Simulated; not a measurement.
Excited configurations of Ac2+: one electron is placed in a higher orbital outside [Rn]. The ground configuration is [Rn] 7s1. Method: Dirac Kohn-Sham, PBE, spin-unpolarised, spherical densities, finite nucleus; open shells fill j = l - 1/2 first; Fermi nuclear charge, rms radius 5.6697 fm; computed with a radial shooting solver on a logarithmic mesh with Libxc functionals. Excitation = E - E(ground); binding = E(ion) - E, where the ion is the core of charge +3; n* = 3/sqrt(2 binding) in atomic units, and the quantum defect is n - n*.

| outer orbital | excitation (eV) | binding (eV) | quantum defect | eigenvalue (eV) | <r> (bohr) |
|---|---|---|---|---|---|
| 5f5/2 | 2.178 | 15.312 | 2.172 | -9.957 | 1.976 |
| 6d3/2 | 0.134 | 17.356 | 3.344 | -13.579 | 2.910 |
| 6f5/2 | 10.014 | 7.476 | 1.953 | -6.000 | 6.320 |
| 7p1/2 | 3.563 | 13.927 | 4.035 | -11.554 | 4.326 |
| 7d3/2 | 8.796 | 8.694 | 3.247 | -7.272 | 6.389 |
| 7f5/2 | 12.501 | 4.989 | 2.046 | -4.151 | 10.65 |

The Delta-SCF ionisation energy is 17.490 eV (NIST Atomic Spectra Database: 17.44 eV, semi-empirical). Self-interaction in the functional shifts the binding energies and quantum defects, so they are the method's values and not measured ones. Spin polarisation and multiplet splitting are left out, so open shells lie too high by an amount that depends on their filling.

Beside tabulated values, note that spin-unpolarised runs miss the spin-polarisation part of the exchange energy of open shells.

Time and hardware: 8 timed runs behind this took 0.3 to 0.36 s of wall time each (median 0.33 s), on one thread (processor not recorded).
